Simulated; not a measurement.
Sm I, configuration [Kr] 4d10 4f6 5s2 5p5.5 6s2 5d0.5 (fractional occupations, a model configuration). Method: Dirac Kohn-Sham, PBE, spin-unpolarised, spherical densities, finite nucleus; open shells fill j = l - 1/2 first; Fermi nuclear charge, rms radius 5.0819 fm; computed with a radial shooting solver on a logarithmic mesh with Libxc functionals.

Spin-orbit splittings of the eigenvalues, e(l+1/2) - e(l-1/2), with zeta = 2 splitting/(2l+1) and mean radii in bohr:

shell  occ.  splitting (eV)  zeta (eV)  <r> j=l-1/2  <r> j=l+1/2
2p        6           602.9      401.9      0.08073      0.08735
3p        6           122.1      81.38       0.2442       0.2569
3d       10           26.51      10.61       0.2286       0.2326
4p        6           26.77      17.84       0.5934       0.6224
4d       10           4.779      1.912       0.6652       0.6755
4f        6          0.5419     0.1548       0.9957        1.015
5p      5.5           3.571      2.381        1.587        1.682
5d      0.5          0.2044    0.08177        3.048        3.157

Timing: the calculation behind this took 0.18 s of wall time on one thread (processor not recorded).
